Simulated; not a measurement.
Start from `C=[CH][SnH2][CH3]` and change one atom or group to get `C=[C](F)[SnH2][CH3]`.

PBE0-D4/def2-TZVP geometries, multiplicity 1. Each molecule was computed in one conformer, which needn't be the lowest.

Elements past krypton have def2 core potentials.

```
                                      property  `C=[CH][SnH2][CH3]`
         HOMO–LUMO gap (B3LYP/def2-TZVPP) / eV                 7.14
       HOMO–LUMO gap (ωB97M-V/def2-TZVPP) / eV                11.66
size of the dipole moment (PBE/def2-TZVPP) / D                 0.72
           HOMO–LUMO gap (PBE/def2-TZVPP) / eV                 5.47
             LUMO energy (PBE/def2-TZVPP) / eV                -1.22
            HOMO energy (PBE0/def2-TZVPP) / eV                -7.81
```

Q: What does the change do to each property? (An estimate is asked.)

A: the program gave:
| property | `C=[C](F)[SnH2][CH3]` | shift |
| --- | --- | --- |
| HOMO–LUMO gap (B3LYP/def2-TZVPP) / eV | 7.08 | -0.06 |
| HOMO–LUMO gap (ωB97M-V/def2-TZVPP) / eV | 11.35 | -0.31 |
| size of the dipole moment (PBE/def2-TZVPP) / D | 1.93 | 1.21 |
| HOMO–LUMO gap (PBE/def2-TZVPP) / eV | 5.35 | -0.12 |
| LUMO energy (PBE/def2-TZVPP) / eV | -1.02 | 0.20 |
| HOMO energy (PBE0/def2-TZVPP) / eV | -7.58 | 0.23 |

With PBE0 the HOMO rises by 0.23 eV and the LUMO rises by 0.17 eV, so the gap narrows by about 0.06 eV. PBE moves the HOMO by 0.33 eV and ωB97M-V by 0.20 eV. Dipoles are sizes alone; their direction can turn.

B3LYP here is the variant with VWN-RPA as its local correlation; programs differ in this.

Positive LUMOs are unbound, so they and the gaps depend on the basis.

Wall-clock times of runs on species here (12 atoms): PBE0-D4/def2-TZVPP single point (2 runs), 2 to 6.5 s each; B97M-V/def2-TZVPP single point, 4.5 s; wB97M-V/def2-TZVPP single point (2 runs), 7 to 20 s each; PBE0-D4/def2-TZVP relaxation (2 runs), 16 to 69 s each; PBE0-D4/def2-TZVP vibrational analysis, 1.9 min. They ran on 4 threads of AMD EPYC or Intel Xeon Platinum 8581C. The hosts were shared, so the times are rough. The program was a development build.
